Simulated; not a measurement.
Sr4+, 34 electrons, occupied as [Ar] 3d10 4s2 4p4 (the NIST ground configuration). Method: Dirac Kohn-Sham, PBE, spin-unpolarised, spherical densities, point nucleus; open shells fill j = l - 1/2 first; computed with a radial shooting solver on a logarithmic mesh with Libxc functionals.

Unscreened Slater integrals over Kohn-Sham orbitals (eV). Large and small components are both included. Empty in this configuration: 4d3/2.

integral           value
F0(4p3/2,4p3/2)   16.862
F2(4p3/2,4p3/2)   8.9612
F0(4p3/2,4p1/2)   17.006
G2(4p3/2,4p1/2)   9.0253
F0(4p3/2,4s1/2)   17.752
G1(4p3/2,4s1/2)   12.034
F0(4p3/2,3d5/2)   21.738
F2(4p3/2,3d5/2)   4.9787
G1(4p3/2,3d5/2)   1.6494
G3(4p3/2,3d5/2)   1.5679
F0(4p3/2,4d3/2)   14.552
F2(4p3/2,4d3/2)   7.2613
G1(4p3/2,4d3/2)   8.9810
G3(4p3/2,4d3/2)   5.5274
F0(4p1/2,4p1/2)   17.155
F0(4p1/2,4s1/2)   17.927
G1(4p1/2,4s1/2)   12.243
F0(4p1/2,3d5/2)   22.075
G3(4p1/2,3d5/2)   1.6267
F0(4p1/2,4d3/2)   14.637
G1(4p1/2,4d3/2)   8.8940
F0(4s1/2,4s1/2)   18.834
F0(4s1/2,3d5/2)   23.888
G2(4s1/2,3d5/2)   2.0671
F0(4s1/2,4d3/2)   15.078
G2(4s1/2,4d3/2)   6.3385
F0(3d5/2,3d5/2)   49.921
F2(3d5/2,3d5/2)   24.266
F4(3d5/2,3d5/2)   15.345
F0(3d5/2,4d3/2)   17.392
F2(3d5/2,4d3/2)   3.1229
G2(3d5/2,4d3/2)   1.1652
G4(3d5/2,4d3/2)  0.86696
F0(4d3/2,4d3/2)   13.043
F2(4d3/2,4d3/2)   6.7575

Run time: the run behind this took 0.16 s of wall time on one thread (processor not recorded).
